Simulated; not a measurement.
Program: an electronic-structure code. Geometries: PBE0-D4/def2-TZVP. ΔE: electronic, gas phase. CCSD(T)/CBS adds triple-zeta CCSD(T) − MP2 to the extrapolated MP2 energy (def2 sets, frozen cores). DFT in def2-TZVPP. B3LYP here is the variant with VWN-RPA as its local correlation; programs differ in this. Each species was taken in one conformer, which may not be the lowest.

Consider the formal exchange of groups at the Si–Cl bond: `BC[SiH2]Cl` + `C=C(F)S[SiH3]` → `BC[SiH2]S[SiH3]` + `C=C(F)Cl`.

```
             level  ΔE (kJ/mol)  difference from CCSD(T)/CBS
            PBE-D4         39.4                        -10.8
         r2SCAN-D4         46.8                         -3.4
           PBE0-D4         42.3                         -7.9
          B3LYP-D4         51.1                          0.9
           ωB97X-V         50.4                          0.2
           ωB97M-V         48.6                         -1.6
            B2PLYP         57.7                          7.5
            r2SCAN         48.4                         -1.8
              PBE0         48.1                         -2.1
             B3LYP         61.8                         11.6
   CCSD/def2-TZVPP         53.3                          3.1
CCSD(T)/def2-TZVPP         49.3                         -0.9
     HF/def2-QZVPP         74.7                         24.5
SCS-MP2/def2-QZVPP         54.2                          4.0
      HF/CBS(def2)         74.7                         24.5
     MP2/CBS(def2)         49.5                         -0.7
       CCSD(T)/CBS         50.2                            0
```

Largest T1 diagnostic among the species: 0.013.

In def2-TZVPP, CCSD(T) changes the Hartree–Fock value by −24.8 kJ/mol (the triples alone add −4.0 kJ/mol) and MP2 changes it by −25.5 kJ/mol. The D4 term adds −10.7 kJ/mol with B3LYP and −5.8 kJ/mol with PBE0; it sums over pairs of atoms, weighted by their polarisabilities, and B3LYP, whose exchange is more repulsive, gets the larger term.

CCSD(T)/CBS has its own doubt, a few kJ/mol and more with outer-core shells, so smaller differences from it don't rank the levels.

Wall-clock times of runs on species here (6 to 14 atoms): PBE-D4/def2-TZVPP single point (4 runs), 2.5 to 4.3 s each on 2 to 4 threads; B3LYP-D4/def2-TZVPP single point (4 runs), 4.5 to 10 s each on 2 to 4 threads; wB97X-V/def2-TZVPP single point (4 runs), 8 to 14 s each on 2 to 4 threads; wB97M-V/def2-TZVPP single point (4 runs), 11 to 21 s each on 2 to 4 threads; PBE0-D4/def2-TZVP relaxation (4 runs), 24 s to 1.8 min each on 2 to 4 threads; PBE0-D4/def2-TZVP vibrational analysis (2 runs), 73 s to 2.9 min each on 2 threads. The processor was Arm Neoverse V1 (where recorded). Some hosts were shared, and the program was a development build.
